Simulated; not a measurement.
A thermochemical cycle in electronic energies (no zero-point or thermal terms), species as SMILES, kcal/mol. Each molecule is optimised on its own at B3LYP-D3(BJ)/def2-TZVP, one conformer each, not searched for the lowest. Valence correlation only, unless marked. Open shells are spin-unrestricted. Spin-orbit coupling is left out. No relativistic terms. CBS marks a two-point X^-3 extrapolation of the correlation energy; Hartree-Fock from the larger set. [CCSD(T)-MP2]/basis is that difference in the basis named. Anions need diffuse functions, of which def2-TZVPD holds fewer than the aug- sets.

```csv
step,"RI-MP2/CBS(aug-cc-pVTZ,aug-cc-pVQZ)+[CCSD(T)-MP2]/aug-cc-pVTZ",wB97X-V/def2-TZVPD
bond energy D: NB(N)N → [NH]B(N)N + H atom,120.1,117.5
deprotonation energy A: NB(N)N -> [NH-]B(N)N + H+,396.2,399.3
"ionisation of the H atom at the same level, IE",313.7,314.1
```

Task: Find the electron affinity EA, positive where the anion is bound: [NH]B(N)N + e- → [NH-]B(N)N.

Result: Breaking the bond, ionising the H atom and attaching the electron to the radical add up to the deprotonation, A = D + IE - EA. At RI-MP2/CBS(aug-cc-pVTZ,aug-cc-pVQZ)+[CCSD(T)-MP2]/aug-cc-pVTZ: EA = D + IE - A = 120.1 + 313.7 - 396.2 = 37.6. At wB97X-V/def2-TZVPD: EA = D + IE - A = 117.5 + 314.1 - 399.3 = 32.3. The functional differs from the first level by -2.6 in D, -5.3 in EA and +3.1 in A; for EA and A the gap mixes functional and basis.
